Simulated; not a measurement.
Reactions of C3H10BN, SMILES `CBC(C)N`.

Isolated molecules relaxed with PBE0-D4/def2-TZVP; ΔE leaves out vibrations. CBS: MP2 limit from def2 TZ/QZ plus the TZ coupled-cluster correction, frozen cores. This one scheme is used for every species. Triplets are unrestricted, without spin–orbit coupling. One conformer a species, not always the lowest.

| reaction | HF/CBS(def2) (kcal/mol) |
| --- | --- |
| `CBC(C)N` + `NC[SiH3]` → `CBNC[SiH3]` + `CCN` | -36.6 |
| `CBC(C)N` + `C#N` → `CBC(N)C#N` + CH₄ | -10.8 |
| `CBC(C)N` → `CBCN` + `[CH2]` (triplet) | 68.3 |
| `CBC(C)N` + H–F → `CC(N)BF` + CH₄ | -40.3 |
| `CBC(C)N` + `C=CF` → `C=C(F)BC` + `CCN` | -8.2 |
| `CBC(C)N` → `CNB(C)C` | -43.0 |
| `CBC(C)N` + `N[SiH](O)S` → `CS[SiH](N)O` + `CBCN` | 3.4 |
| `CBC(C)N` → `CB(C)CN` | -10.9 |
| `CBC(C)N` → `CCBCN` | 2.0 |
| `CBC(C)N` + H₂ → `CBCC` + NH₃ | -27.2 |

Question: Give the CCSD(T)/CBS values in the same order. (An estimate is asked.)

Answer: Computed: -36.2, -8.7, 105.0, -34.2, -6.8, -43.8, 4.2, -11.5, 3.1, -23.1 kcal/mol.

Largest T1 diagnostic: 0.014, for `C#N`.

Wall times of runs on species here (2 to 15 atoms): PBE0-D4/def2-TZVP relaxation (21 runs), 0.15 to 75 s each; PBE0-D4/def2-TZVP vibrational analysis (15 runs), 0.15 s to 3.6 min each. They ran on 2 to 4 threads of various AMD EPYC, Arm Neoverse and Intel Xeon processors (where recorded). Some hosts were shared, and the program was a development build.
